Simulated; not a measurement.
## Molecular dynamics of C3H8BNO

input.yaml

```yaml
crystal:
  periodic: [false, false, false]
  atoms:
    - { symbol: B, position_ang: [-2.204875, 1.662936, 0.033521] }
    - { symbol: "N", position_ang: [-1.647752, 0.436485, -0.374124] }
    - { symbol: C, position_ang: [-0.436554, -0.14818, 0.141077] }
    - { symbol: O, position_ang: [0.589203, -0.063091, -0.916896] }
    - { symbol: C, position_ang: [1.823896, -0.636832, -0.621911] }
    - { symbol: C, position_ang: [2.211271, -1.222571, 0.52899] }
    - { symbol: H, position_ang: [-1.663285, 2.27545, 0.917716] }
    - { symbol: H, position_ang: [-3.213192, 2.047562, -0.497653] }
    - { symbol: H, position_ang: [-2.069042, -0.094192, -1.139718] }
    - { symbol: H, position_ang: [-0.568496, -1.215936, 0.403221] }
    - { symbol: H, position_ang: [-0.106797, 0.415776, 1.029459] }
    - { symbol: H, position_ang: [2.476298, -0.542593, -1.492857] }
    - { symbol: H, position_ang: [3.220767, -1.628603, 0.606735] }
    - { symbol: H, position_ang: [1.575657, -1.315411, 1.41124] }
magnetization:
  spin_polarized: true
basis:
  gaussian: { orbitals: "6-31G" }
hamiltonian:
  xc: pbe
  dispersion: d4
md:
  timestep: 0.5
  n_steps: 400
  ensemble: nve
  temperature: 100.0
  initial_velocities: maxwell_boltzmann
  seed: 244250
  masses: [{ species: H, mass: 3.016 }]
```

Run as:

```bash
$ dft run input.yaml --threads 2 --pin off --max-ram 3072MiB --backend cpu --events-out ev --progress --plain --runs-dir out
```

It starts from a relaxed structure.

Output, in part (step lines, the closing report, with atoms numbered from 0):

```
md step     0: t =     0.00 fs  T =   100.0 K  F+E_penalty+E_count = -7443.16646982 eV  E_kin = 0.155112 eV  conserved = -7443.01135782 eV  (29 SCF iters)
md step     1: t =     0.50 fs  T =    98.4 K  F+E_penalty+E_count = -7443.16389571 eV  E_kin = 0.152564 eV  conserved = -7443.01133135 eV  (26 SCF iters)
md step     2: t =     1.00 fs  T =    93.6 K  F+E_penalty+E_count = -7443.15653000 eV  E_kin = 0.145256 eV  conserved = -7443.01127407 eV  (26 SCF iters)
md step     3: t =     1.50 fs  T =    86.4 K  F+E_penalty+E_count = -7443.14525148 eV  E_kin = 0.134057 eV  conserved = -7443.01119399 eV  (27 SCF iters)
md step     4: t =     2.00 fs  T =    77.5 K  F+E_penalty+E_count = -7443.13130641 eV  E_kin = 0.120205 eV  conserved = -7443.01110142 eV  (26 SCF iters)
md step     5: t =     2.50 fs  T =    67.8 K  F+E_penalty+E_count = -7443.11614744 eV  E_kin = 0.105140 eV  conserved = -7443.01100724 eV  (26 SCF iters)
md step     6: t =     3.00 fs  T =    58.2 K  F+E_penalty+E_count = -7443.10125935 eV  E_kin = 0.090337 eV  conserved = -7443.01092204 eV  (26 SCF iters)
md step     7: t =     3.50 fs  T =    49.7 K  F+E_penalty+E_count = -7443.08798989 eV  E_kin = 0.077135 eV  conserved = -7443.01085474 eV  (27 SCF iters)
[... lines left out ...]
md step   397: t =   198.50 fs  T =    40.3 K  F+E_penalty+E_count = -7443.07339167 eV  E_kin = 0.062489 eV  conserved = -7443.01090221 eV  (27 SCF iters)
md step   398: t =   199.00 fs  T =    40.7 K  F+E_penalty+E_count = -7443.07408507 eV  E_kin = 0.063179 eV  conserved = -7443.01090593 eV  (27 SCF iters)
md step   399: t =   199.50 fs  T =    42.5 K  F+E_penalty+E_count = -7443.07685209 eV  E_kin = 0.065926 eV  conserved = -7443.01092597 eV  (27 SCF iters)
md step   400: t =   200.00 fs  T =    45.4 K  F+E_penalty+E_count = -7443.08137276 eV  E_kin = 0.070413 eV  conserved = -7443.01095963 eV  (30 SCF iters)
Total energy: -7443.08140182 eV, -273.5281964151 hartree
Atom 0 at    -2.240937     1.670247    -0.007604 Å, force     0.407368    -0.663169     0.118253 eV/Å
Atom 1 at    -1.654998     0.422404    -0.348859 Å, force    -0.187337     0.370492    -0.276401 eV/Å
Atom 2 at    -0.422900    -0.118781     0.164769 Å, force    -0.170202     0.828357    -0.341066 eV/Å
Atom 3 at     0.591662    -0.016923    -0.895343 Å, force     0.545250    -0.130173     0.152802 eV/Å
Atom 4 at     1.822879    -0.647112    -0.625634 Å, force    -0.277215     0.153737     0.101647 eV/Å
Atom 5 at     2.221306    -1.265115     0.507525 Å, force     0.612523    -0.288867    -0.120097 eV/Å
Atom 6 at    -1.733546     2.296149     0.876685 Å, force     0.071403     0.157588     0.111447 eV/Å
Atom 7 at    -3.232100     2.018074    -0.567200 Å, force    -0.218967     0.082408    -0.168868 eV/Å
Atom 8 at    -2.034068    -0.112045    -1.139351 Å, force     0.024886     0.017326     0.172282 eV/Å
Atom 9 at    -0.508560    -1.142895     0.448924 Å, force    -0.227365    -1.487339     0.124610 eV/Å
Atom 10 at    -0.120613     0.415673     1.060324 Å, force     0.206952     0.615839     0.315079 eV/Å
Atom 11 at     2.464851    -0.544985    -1.501411 Å, force    -0.021376    -0.087417    -0.083658 eV/Å
Atom 12 at     3.211102    -1.764539     0.544806 Å, force    -0.421322     0.390184    -0.161782 eV/Å
Atom 13 at     1.664419    -1.335805     1.437057 Å, force    -0.344599     0.041035     0.055752 eV/Å
Dipole moment:     0.057197    -0.389960     0.060419 e Å
```

The steps, from the saved trajectory:

| time (fs) | T (K) | potential energy less start (eV) | conserved less start (meV/atom) |
| --- | --- | --- | --- |
| 0 | 100 | 0.000 | 0.00 |
| 6.5 | 41 | 0.092 | 0.03 |
| 13 | 25 | 0.117 | 0.04 |
| 19.5 | 65 | 0.054 | 0.02 |
| 26 | 54 | 0.072 | 0.02 |
| 32.5 | 37 | 0.098 | 0.03 |
| 39 | 55 | 0.070 | 0.02 |
| 45.5 | 55 | 0.071 | 0.02 |
| 52 | 41 | 0.092 | 0.03 |
| 58.5 | 39 | 0.095 | 0.03 |
| 65 | 58 | 0.065 | 0.02 |
| 71.5 | 52 | 0.074 | 0.02 |
| 78 | 36 | 0.100 | 0.03 |
| 84.5 | 61 | 0.061 | 0.01 |
| 91 | 66 | 0.052 | 0.02 |
| 97.5 | 31 | 0.108 | 0.03 |
| 104 | 55 | 0.070 | 0.02 |
| 110.5 | 69 | 0.049 | 0.01 |
| 117 | 38 | 0.097 | 0.03 |
| 123.5 | 40 | 0.094 | 0.03 |
| 130 | 63 | 0.057 | 0.01 |
| 136.5 | 55 | 0.070 | 0.02 |
| 143 | 31 | 0.107 | 0.04 |
| 149.5 | 41 | 0.092 | 0.03 |
| 156 | 56 | 0.069 | 0.01 |
| 162.5 | 43 | 0.089 | 0.03 |
| 169 | 43 | 0.089 | 0.03 |
| 175.5 | 63 | 0.058 | 0.01 |
| 182 | 45 | 0.086 | 0.03 |
| 188.5 | 39 | 0.094 | 0.03 |
| 195 | 60 | 0.062 | 0.02 |

The run went to its last step. The conserved energy stayed within 0.041 meV per atom of its start (net change 0.028 meV per atom), so the integration is sound. Over the second half the temperature averaged 0.49 of the 100 K drawn at the start: a run that starts near a minimum puts about half its kinetic energy into the potential. A run of 0.2 ps of so small a system gives no equilibrium averages. Limits of this set-up: no polarisation functions.

The same pairs are bonded in the first frame and the last. Pairs count as bonded within 1.25 times the sum of covalent radii (0.12 Å more for H–H).

Last frame:

```xyz
14
Properties=species:S:1:pos:R:3
B -2.241 1.670 -0.008
N -1.655 0.422 -0.349
C -0.423 -0.119 0.165
O 0.592 -0.017 -0.895
C 1.823 -0.647 -0.626
C 2.221 -1.265 0.507
H -1.734 2.296 0.877
H -3.232 2.018 -0.567
H -2.034 -0.112 -1.139
H -0.509 -1.143 0.449
H -0.121 0.416 1.060
H 2.465 -0.545 -1.501
H 3.211 -1.764 0.545
H 1.664 -1.336 1.437
```

Time of the run: 20 min on 2 threads of Arm Neoverse V1 (shared host), peak memory 0.16 GiB.
